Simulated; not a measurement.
Consider the ligand exchange at the Si–C bond: `C[SiH](N)C=N` + HI → `C[SiH](N)I` + `C=N`.

Isolated molecules relaxed with PBE0-D4/def2-TZVP; ΔE leaves out vibrations. CCSD(T)/CBS adds triple-zeta CCSD(T) − MP2 to the extrapolated MP2 energy (def2 sets, frozen cores). This one scheme is used for every species. def2 core potentials past Kr. For I outer-core shells are correlated without core-valence functions, which leaves a few kJ/mol of doubt a bond. Each species was taken in one conformer, which may not be the lowest.

`C[SiH](N)C=N`:

```xyz
13

C    -0.782   -0.157    1.579
Si   -0.447    0.308   -0.196
N    -0.407   -1.117   -1.159
C     1.250    1.133   -0.353
N     2.247    0.591   -0.925
H    -0.707    0.721    2.225
H    -0.053   -0.891    1.930
H    -1.784   -0.576    1.698
H    -1.465    1.288   -0.677
H    -0.595   -1.093   -2.147
H    -0.654   -2.008   -0.762
H     1.422    2.133    0.068
H     1.975   -0.333   -1.279
```

HI:

```xyz
2

I    -0.062   -0.793   -0.123
H     0.062    0.793    0.123
```

`C[SiH](N)I`:

Cartesian coordinates in Å:
```
C 0.873 -0.279 -1.088
Si 0.171 0.111 0.584
N -1.409 0.741 0.427
I 0.291 -1.978 1.919
H 0.258 -1.022 -1.600
H 0.909 0.627 -1.699
H 1.881 -0.685 -0.994
H 0.967 1.093 1.356
H -1.858 1.143 1.236
H -2.082 0.249 -0.140
```

`C=N`:

Cartesian coordinates in Å:
```
C -0.094 0.217 -0.310
N 0.500 0.028 0.785
H -0.737 -0.517 -0.810
H 0.026 1.177 -0.816
H 0.305 -0.905 1.151
```

| species | CCSD/def2-TZVPP energy (Eh) |
| --- | --- |
| `C[SiH](N)C=N` | -479.25877 |
| HI | -297.72800 |
| `C[SiH](N)I` | -682.56696 |
| `C=N` | -94.45887 |

Problem. Work out ΔE.

Solution. ΔE = (-682.56696) + (-94.45887) − (-479.25877) − (-297.72800) = -0.03906 Eh = -24.5 kcal/mol. CCSD(T)/CBS gives -26.2 kcal/mol.

Largest T1 diagnostic among the species: 0.012.

Leaving LDA and LC-ωPBE aside and taking each functional with its dispersion term where it has one, the values, not all of them listed here, spread over 2.7 kcal/mol, from PBE-QIDH to BLYP-D4. LDA lies +2.1 kcal/mol from PBE without D4. From r2SCAN to r2SCAN0 (25 % exact exchange), in def2-TZVPP and without D4, ΔE moves by −0.7 kcal/mol. At CCSD(T), def2-SVP lies +2.5 kcal/mol from the extrapolated value and def2-TZVPP +1.9 kcal/mol.

Wall times of runs on species here (2 to 13 atoms): BLYP-D4/def2-TZVPP single point (4 runs), 0.3 to 2.2 s each; PBE0-D4/def2-TZVPP single point (4 runs), 0.35 to 2.8 s each; CCSD(T)/def2-SVP single point (4 runs), 0.35 to 6 s each; PBE0-D4/def2-TZVP relaxation (4 runs), 2 to 71 s each; CCSD(T)/def2-TZVPP single point (4 runs), 0.8 s to 3.3 min each; PBE0-D4/def2-TZVP vibrational analysis (4 runs), 3.6 s to 2.8 min each. They ran on 2 to 4 threads of Arm Neoverse V2 or Intel Xeon 6975P-C (where recorded). Some hosts were shared with other jobs. The program was a development build.
